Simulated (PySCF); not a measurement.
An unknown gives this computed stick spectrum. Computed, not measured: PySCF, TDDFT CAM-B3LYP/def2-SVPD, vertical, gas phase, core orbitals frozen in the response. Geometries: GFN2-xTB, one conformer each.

```
state  E (eV)       f  main configurations (H = HOMO, L = LUMO)
   S1    3.50  0.0000                               H→L+1 (88%)
   S2    3.77   0.177                  H→L (76%), H-2→L+1 (19%)
   S3    4.10  0.0000                               H-2→L (90%)
   S4    5.13   0.065                               H-1→L (91%)
   S5    5.43   0.389   H-2→L+1 (37%), H-3→L (21%), H→L+4 (19%)
   S6    5.77  0.0008   H→L+2 (38%), H→L+3 (27%), H-1→L+1 (17%)
   S7    5.85  0.0001     H-1→L+1 (69%), H→L+2 (8%), H→L+3 (8%)
   S8    6.21   0.013                  H→L+3 (59%), H→L+2 (28%)
```

Triplets computed (Tamm–Dancoff): 2.32, 3.13, 3.38 eV.

Question: Which structure fits?
A. `C(CC#CC)=C=CC`
B. `C#Cc1pccs1`
C. `P#CC1=CC=CS1`
D. `COc1pccs1`
E. `CSc1occp1`

Answer: C. Its S1, at 3.50 eV, is the lowest among the candidates; the nearest of the others has S1 at 4.23 eV. S1 is HOMO→LUMO+1 (88%). Löwdin shares by element: HOMO carbon 50% or more, phosphorus 28% (atoms not listed hold the other 22%); LUMO carbon 43% or more, phosphorus 29% (atoms not listed hold the other 28%). At the same level the other candidates give, for their lowest levels:
- `COc1pccs1`: 4.63 eV (f 0.130); 5.03 eV (f 0.000); 5.30 eV (f 0.002); 5.71 eV (f 0.002); 5.84 eV (f 0.015); T1 2.83 eV; HOMO -7.30, LUMO 0.12 eV
- `C#Cc1pccs1`: 4.23 eV (f 0.204); 4.78 eV (f 0.002); 4.85 eV (f 0.077); 5.23 eV (f 0.004); 5.38 eV (f 0.001); T1 2.50 eV; HOMO -7.83, LUMO -1.04 eV
- `CSc1occp1`: 4.61 eV (f 0.236); 5.07 eV (f 0.000); 5.65 eV (f 0.046); 5.71 eV (f 0.003); 5.79 eV (f 0.000); T1 2.92 eV; HOMO -7.14, LUMO 0.21 eV
- `CC#CCC=C=CC`: 5.94 eV (f 0.003); 6.16 eV (f 0.001); 6.57 eV (f 0.002); 6.75 eV (f 0.023); 6.82 eV (f 0.054); T1 4.62 eV; HOMO -8.28, LUMO 1.17 eV

Run times: 5 timed runs behind this (TDDFT CAM-B3LYP/def2-SVPD; inputs of 10 to 18 atoms) took 26 to 98 s of wall time each (median 48 s), on one thread of various Arm Neoverse and Intel Xeon processors (where recorded). Some hosts were shared with other jobs.
